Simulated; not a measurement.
Ra, configuration [Rn] 7s2.

Calculated with a radial shooting solver on a logarithmic mesh with Libxc functionals: non-relativistic Kohn-Sham, exchange-only PBE, spin-polarised, spherical densities, point nucleus; relativity is left out, which matters for an element this heavy.

Energy parts (eV):
| part | energy |
|---|---|
| total | -628385.71 |
| kinetic | 628385.71 |
| electron-nucleus | -1491962.23 |
| Hartree | 246068.34 |
| exchange | -10877.54 |

Orbitals (lengths in bohr, moments of r in powers of bohr; r(90%) holds 90 % of the orbital's charge):
orbital  occ.  eigenvalue (eV)  r(90%)       <r^4>   <1/r>      <r>
1s          2        -91562.54  0.0305   3.923e-07   87.44  0.01719
2s          2        -15710.47   0.110  0.00006189   20.69  0.07207
2p          6        -15173.40  0.0980  0.00003847   20.73  0.06081
3s          2        -3881.609   0.262    0.002023   8.108   0.1802
3p          6        -3621.752   0.254    0.001765   8.070   0.1711
3d         10        -3136.464   0.229    0.001140   8.016   0.1485
4s          2        -939.3033   0.553     0.04082   3.632   0.3881
4p          6        -821.6630   0.560     0.04255   3.552   0.3886
4d         10        -603.1070   0.573     0.04585   3.393   0.3874
4f         14        -302.5832   0.592     0.05242   3.131   0.3806
5s          2        -193.1875    1.16      0.7959   1.640   0.8208
5p          6        -149.7774    1.23       1.001   1.546   0.8628
5d         10         -75.4817    1.44       1.866   1.331   0.9854
6s          2         -27.4531    2.68       22.82  0.6815    1.883
6p          6         -16.2065    3.12       41.58  0.5922    2.155
7s          2          -2.4314    7.96        1721  0.2310    5.385

The highest occupied level is 7s at -2.431 eV. The electron density at the nucleus is 4.911e+05 e/bohr^3.

The calculation behind this took 0.27 s (wall time) on one thread (processor not recorded).
